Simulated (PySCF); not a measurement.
Here is a job for PySCF.
```python
from pyscf import gto, scf, dft

mol = gto.M(
    atom='''
O     0.71655418    1.18982663   -0.84296995
Si   -0.00000000   -0.00000000    0.00000000
O    -1.02814201    0.71678285    1.03386749
O    -0.68738808   -0.99172487   -1.08798669
O     0.99897591   -0.91488460    0.89708915
H     1.01009778    1.96488292   -0.37378436
H    -1.39938075    0.19534961    1.73906562
H    -1.15878807   -0.60533841   -1.81976724
H     1.54807104   -1.55489412    0.45448598
''',
    basis='sto-3g',
    verbose=3,
)

mf = dft.RKS(mol)
mf.xc = 'r2scan'
mf.kernel()
mf.analyze()
```

### Question
Estimate the HOMO energy that R2SCAN/STO-3G in PySCF returns for this input.

### Answer
-2.57 eV

### Question
What is the computed nuclear repulsion energy (R2SCAN/STO-3G)?

### Answer
270.7934 Eh

### Question
Predict the HOMO-LUMO gap from R2SCAN/STO-3G.

### Answer
8.89 eV

### Question
What dipole moment does R2SCAN/STO-3G give?

### Answer
0.00 D
